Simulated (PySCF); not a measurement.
C₃H₃, charge +1, singlet, geometry from GFN2-xTB (a state made from the parent by changing its charge), with bond 4-3 at 2.0 times its length; CAMB3LYP/6-31G (PySCF).

PySCF was given this input:
```python
from pyscf import gto, scf, dft

mol = gto.M(
    atom='''
C     1.458544   -0.060430    0.176637
C     0.330577    0.061365   -0.215420
C    -1.073881    0.003498    0.009463
H    -1.816243   -1.540831   -1.377811
H    -1.411847   -0.290028    1.015138
H    -1.434533    1.032095   -0.155048
''',
    basis='6-31g',
    charge=1,
    spin=0,
    verbose=4,
)

mf = dft.RKS(mol)
mf.xc = 'camb3lyp'
mf.diis_space = 4
mf.kernel()
```

It wrote (shortened):

```
PySCF version 2.14.0

[INPUT] verbose = 4
[INPUT] num. atoms = 6
[INPUT] num. electrons = 20
[INPUT] charge = 1
[INPUT] spin (= nelec alpha-beta = 2S) = 0
[INPUT] symmetry False subgroup None
[INPUT] Mole.unit = angstrom
[INPUT] Symbol           X                Y                Z      unit          X                Y                Z       unit  Magmom
[INPUT]  1 C      1.458544000000  -0.060430000000   0.176637000000 AA    2.756248700628  -0.114196149707   0.333795553465 Bohr   0.0
[INPUT]  2 C      0.330577000000   0.061365000000  -0.215420000000 AA    0.624699993080   0.115963043634  -0.407084801754 Bohr   0.0
[INPUT]  3 C     -1.073881000000   0.003498000000   0.009463000000 AA   -2.029340980374   0.006610261984   0.017882478317 Bohr   0.0
[INPUT]  4 H     -1.816243000000  -1.540831000000  -1.377811000000 AA   -3.432201845658  -2.911748594240  -2.603685441413 Bohr   0.0
[INPUT]  5 H     -1.411847000000  -0.290028000000   1.015138000000 AA   -2.668004159789  -0.548073488455   1.918332798639 Bohr   0.0
[INPUT]  6 H     -1.434533000000   1.032095000000  -0.155048000000 AA   -2.710874486651   1.950376884533  -0.292998256162 Bohr   0.0

nuclear repulsion = 51.661209713158
number of shells = 21
number of NR pGTOs = 78
number of NR cGTOs = 33
basis = 6-31g
ecp = {}

******** <class 'pyscf.dft.rks.RKS'> ********
method = RKS
initial guess = minao
damping factor = 0
level_shift factor = 0
DIIS = <class 'pyscf.scf.diis.CDIIS'>
diis_start_cycle = 1
diis_space = 4
diis_damp = 0
SCF conv_tol = 1e-09
SCF conv_tol_grad = None
SCF max_cycles = 50
direct_scf = True
direct_scf_tol = 1e-13
XC library pyscf.dft.libxc version 7.1.2
    S. Lehtola, C. Steigemann, M. J. T. Oliveira, and M. A. L. Marques,  SoftwareX 7, 1–5 (2018)
XC functionals = camb3lyp
    T. Yanai, D. P. Tew, and N. C. Handy,  Chem. Phys. Lett. 393, 51 (2004)
radial grids:
    Treutler-Ahlrichs [JCP 102, 346 (1995); DOI:10.1063/1.469408] (M4) radial grids

becke partition: Becke, JCP 88, 2547 (1988); DOI:10.1063/1.454033
pruning grids: <function nwchem_prune>
grids dens level: 3
symmetrized grids: False
atomic radii adjust function: <function treutler_atomic_radii_adjust>
small_rho_cutoff = 0
Set gradient conv threshold to 3.16228e-05
Initial guess from minao.
tot grids = 71784
init E= -115.917427102518
  HOMO = -0.290385644548706  LUMO = -0.24541630316667  gap/eV = 1.22368
cycle= 1 E= -115.102413111159  delta_E= 0.815  |g|= 0.489  |ddm|= 2.33
  HOMO = -0.487459394477578  LUMO = -0.392737799711291  gap/eV = 2.57751
cycle= 2 E= -113.613570567682  delta_E= 1.49  |g|= 1.63  |ddm|= 2.32
  HOMO = -0.549519079709469  LUMO = -0.471427601424443  gap/eV = 2.12498
cycle= 3 E= -115.211299726319  delta_E= -1.6  |g|= 0.221  |ddm|= 2.28
  HOMO = -0.526150519580447  LUMO = -0.47028197441031  gap/eV = 1.52026
cycle= 4 E= -115.237670300406  delta_E= -0.0264  |g|= 0.179  |ddm|= 0.627
  HOMO = -0.567528382692999  LUMO = -0.45793555869358  gap/eV = 2.98217
cycle= 5 E= -115.245393311383  delta_E= -0.00772  |g|=  0.1  |ddm|= 0.173
  HOMO = -0.574400845831814  LUMO = -0.455619846756262  gap/eV = 3.23220
cycle= 6 E= -115.249186416827  delta_E= -0.00379  |g|= 0.0604  |ddm|= 0.0932
  HOMO = -0.582385982540361  LUMO = -0.451150675384603  gap/eV = 3.57109
cycle= 7 E= -115.25086632642  delta_E= -0.00168  |g|= 0.0269  |ddm|= 0.117
  HOMO = -0.5839026974199  LUMO = -0.449855861992495  gap/eV = 3.64760
cycle= 8 E= -115.251274700853  delta_E= -0.000408  |g|= 0.00815  |ddm|= 0.0399
  HOMO = -0.583855459734015  LUMO = -0.44996682573616  gap/eV = 3.64330
cycle= 9 E= -115.251486354714  delta_E= -0.000212  |g|= 0.00726  |ddm|= 0.0321
  HOMO = -0.584631477495874  LUMO = -0.448715497629503  gap/eV = 3.69846
cycle= 10 E= -115.251892456407  delta_E= -0.000406  |g|= 0.00499  |ddm|= 0.0717
  HOMO = -0.585300816277606  LUMO = -0.447163820950542  gap/eV = 3.75890
cycle= 11 E= -115.252284292795  delta_E= -0.000392  |g|= 0.00304  |ddm|= 0.102
  HOMO = -0.584675988994736  LUMO = -0.447122070176347  gap/eV = 3.74303
cycle= 12 E= -115.252419623293  delta_E= -0.000135  |g|= 0.00155  |ddm|= 0.073
  HOMO = -0.584454967883132  LUMO = -0.447234211080139  gap/eV = 3.73397
cycle= 13 E= -115.252421931087  delta_E= -2.31e-06  |g|= 0.00186  |ddm|= 0.00512
  HOMO = -0.584791567836732  LUMO = -0.446502827483232  gap/eV = 3.76303
cycle= 14 E= -115.252432124952  delta_E= -1.02e-05  |g|= 0.00101  |ddm|= 0.0272
  HOMO = -0.584703303659407  LUMO = -0.446837321743595  gap/eV = 3.75152
cycle= 15 E= -115.252432232478  delta_E= -1.08e-07  |g|= 0.000353  |ddm|= 0.00689
  HOMO = -0.584737983904404  LUMO = -0.44684088921695  gap/eV = 3.75237
cycle= 16 E= -115.252432378955  delta_E= -1.46e-07  |g|= 0.00042  |ddm|= 0.00144
  HOMO = -0.584691741257128  LUMO = -0.446829738775665  gap/eV = 3.75142
cycle= 17 E= -115.252432536372  delta_E= -1.57e-07  |g|= 0.000167  |ddm|= 0.000781
  HOMO = -0.584701987423332  LUMO = -0.446837293460302  gap/eV = 3.75149
cycle= 18 E= -115.252432638642  delta_E= -1.02e-07  |g|= 0.000147  |ddm|= 0.00103
  HOMO = -0.584700791034666  LUMO = -0.446824598155402  gap/eV = 3.75180
cycle= 19 E= -115.252432728407  delta_E= -8.98e-08  |g|= 0.000124  |ddm|= 0.000858
  HOMO = -0.584690504146586  LUMO = -0.446813023209409  gap/eV = 3.75184
cycle= 20 E= -115.252432788512  delta_E= -6.01e-08  |g|= 0.00011  |ddm|= 0.000729
  HOMO = -0.584695956893423  LUMO = -0.446805153376768  gap/eV = 3.75220
cycle= 21 E= -115.252432861537  delta_E= -7.3e-08  |g|= 5.88e-05  |ddm|= 0.00124
  HOMO = -0.584693598071854  LUMO = -0.446799270697856  gap/eV = 3.75230
cycle= 22 E= -115.252432892966  delta_E= -3.14e-08  |g|= 5.29e-05  |ddm|= 0.000636
  HOMO = -0.584696986778711  LUMO = -0.446795895438836  gap/eV = 3.75248
cycle= 23 E= -115.252432907203  delta_E= -1.42e-08  |g|= 3.81e-05  |ddm|= 0.000364
  HOMO = -0.584691409989503  LUMO = -0.446784175152196  gap/eV = 3.75265
cycle= 24 E= -115.252432927243  delta_E= -2e-08  |g|= 3.83e-05  |ddm|= 0.00101
  HOMO = -0.58469100620933  LUMO = -0.446783014850578  gap/eV = 3.75267
cycle= 25 E= -115.252432928046  delta_E= -8.03e-10  |g|= 2.6e-05  |ddm|= 0.000101
  HOMO = -0.584697579354985  LUMO = -0.4467851239505  gap/eV = 3.75279
Extra cycle  E= -115.252432928427  delta_E= -3.81e-10  |g|= 3.42e-05  |ddm|= 9.54e-05
converged SCF energy = -115.252432928427
```
